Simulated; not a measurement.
Reactions of CH8SSiSn (`[CH3][SnH2][SiH2]S`).

Program: an electronic-structure code. Geometries: PBE0-D4/def2-TZVP. ΔE: electronic, gas phase. CBS: MP2 limit from def2 TZ/QZ plus the TZ coupled-cluster correction, frozen cores. This one scheme is used for every species. Elements past krypton have def2 core potentials. For In, Sn outer-core shells are correlated without core-valence functions, which leaves a few kJ/mol of doubt a bond. Each species was taken in one conformer, which may not be the lowest.

```json
{"reaction": "`[CH3][SnH2][SiH2]S` + `OCS` → `OCS[SiH2]S` + `[CH3][SnH3]`", "CCSD/CBS(def2) (kJ/mol)": "-42"}
{"reaction": "`[CH3][SnH2][SiH2]S` + HCl → `[CH3][SnH2][SiH2]Cl` + H₂S", "CCSD/CBS(def2) (kJ/mol)": "-36"}
{"reaction": "`[CH3][SnH2][SiH2]S` + H₂ → `[CH3][SnH2][SiH3]` + H₂S", "CCSD/CBS(def2) (kJ/mol)": "32"}
{"reaction": "`[CH3][SnH2][SiH2]S` → `C[SiH2][SnH2][SH]`", "CCSD/CBS(def2) (kJ/mol)": "-23"}
{"reaction": "`[CH3][SnH2][SiH2]S` + NH₃ → `[CH3][SnH2][SiH2]N` + H₂S", "CCSD/CBS(def2) (kJ/mol)": "22"}
{"reaction": "`[CH3][SnH2][SiH2]S` + `[Cl][InH2]` → `[CH3][SnH2][SiH2][InH][Cl]` + H₂S", "CCSD/CBS(def2) (kJ/mol)": "0"}
```

(1) Give the CCSD(T)/CBS values in the same order. (An estimate is asked.)

Largest T1 diagnostic: 0.014, for `[Cl][InH2]`.

Results:

(1) The calculation gave: -45, -34, 37, -22, 24, -2 kJ/mol.

Wall-clock times of runs on species here: PBE0-D4/def2-TZVP relaxation (14 runs), 0.15 s to 3.6 min each. They ran on 2 to 4 threads of various AMD EPYC, Arm Neoverse and Intel Xeon processors (where recorded), plus one NVIDIA H100 GPU for one of the runs. Some shared hosts and GPUs; development build.
